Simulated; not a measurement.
`[AlH2][CH2]C[TeH]` + HI → `[TeH]CI` + `[CH3][AlH2]`  (substitution at a C–C bond)

Gas-phase electronic energies from the program, PBE0-D4/def2-TZVP geometries. CCSD(T)/CBS is the MP2 limit (def2-TZVPP, def2-QZVPP) plus CCSD(T) − MP2 in def2-TZVPP, frozen cores. This one scheme is used for every species. Functionals use def2-TZVPP. HSE06 is defined as in plane-wave codes. Elements past krypton have def2 core potentials. For I, Te outer-core shells are correlated without core-valence functions, which leaves a few kJ/mol of doubt a bond. One conformer a species, not always the lowest.

**Question.** Is it downhill or uphill in electronic energy at CCSD(T)/CBS, and by how much? (Best estimate.)

**Answer.** Computed: Downhill: ΔE = -0.9 kcal/mol.

**Question.** What do these levels give: r2SCAN-D4, ωB97X-V, PBE-QIDH, PBE, HSE06, BHLYP, RPA@PBE/def2-TZVPP, CCSD(T)/def2-SVP, MP2/def2-TZVPP, CCSD/def2-TZVPP, HF/CBS(def2), MP2/CBS(def2)? (Estimate.)

**Answer.** The calculation gave: r2SCAN-D4 -0.1, ωB97X-V 0.4, PBE-QIDH 0.4, PBE -0.6, HSE06 0.2, BHLYP 0.4, RPA@PBE/def2-TZVPP 0.6, CCSD(T)/def2-SVP 4.9, MP2/def2-TZVPP -0.7, CCSD/def2-TZVPP 1.0, HF/CBS(def2) 0.8, MP2/CBS(def2) -2.2 kcal/mol.

Largest T1 diagnostic among the species: 0.010.

Leaving LDA and LC-ωPBE aside and taking each functional with its dispersion term where it has one, the values, not all of them listed here, spread over 1.8 kcal/mol, from BLYP-D4 to CAM-B3LYP-D4. LDA lies +2.7 kcal/mol from PBE without D4. From BLYP to BHLYP (50 % exact exchange), in def2-TZVPP and without D4, ΔE moves by +2.1 kcal/mol. At CCSD(T), def2-SVP lies +5.8 kcal/mol from the extrapolated value and def2-TZVPP +1.5 kcal/mol.

Wall times of runs on species here (2 to 11 atoms): BLYP-D4/def2-TZVPP single point (4 runs), 0.3 to 2.4 s each on 2 to 4 threads; B3LYP-D4/def2-TZVPP single point (4 runs), 0.4 to 5.5 s each on 2 to 4 threads; PBE0-D4/def2-TZVP relaxation (4 runs), 2 to 24 s each on 2 to 4 threads; CCSD(T)/def2-QZVPP single point (2 runs), 2.6 s to 6.2 min each on 2 threads. They ran on AMD EPYC 9R45 or Arm Neoverse V2 (where recorded). Some hosts were shared, so the times are rough. The program was a development build.
